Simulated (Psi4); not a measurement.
CClF$_{3}$, triplet, at the geometry of the source list (a higher spin typed on purpose: for a closed-shell molecule this is an excited state).

Here is a job for Psi4.
```
memory 2 GB

molecule {
0 3
  F    -0.57610000   -0.63500000   -1.04370000
  C    -0.07440000   -0.00180000    0.00350000
  F    -0.57130000    1.22370000    0.02310000
  F    -0.47540000   -0.62840000    1.09700000
  Cl    1.69720000    0.04150000   -0.08000000
}

set basis 6-311++g**
set reference uhf

energy('scf')
print_variables()
```

Q: Estimate the dipole moment that HF/6-311++G** in Psi4 returns for this input.

A: 1.72 D

Q: What is the computed <S^2> (HF/6-311++G**)?

A: 2.013

Q: Estimate the number of basis functions that HF/6-311++G** returns for this input.

A: 118

Q: Predict the total energy from HF/6-311++G**.

A: -795.5403 Eh

Q: What nuclear repulsion energy does HF/6-311++G** give?

A: 250.1201 Eh

These values belong to the state on which the SCF converged, which isn't shown to be the lowest.
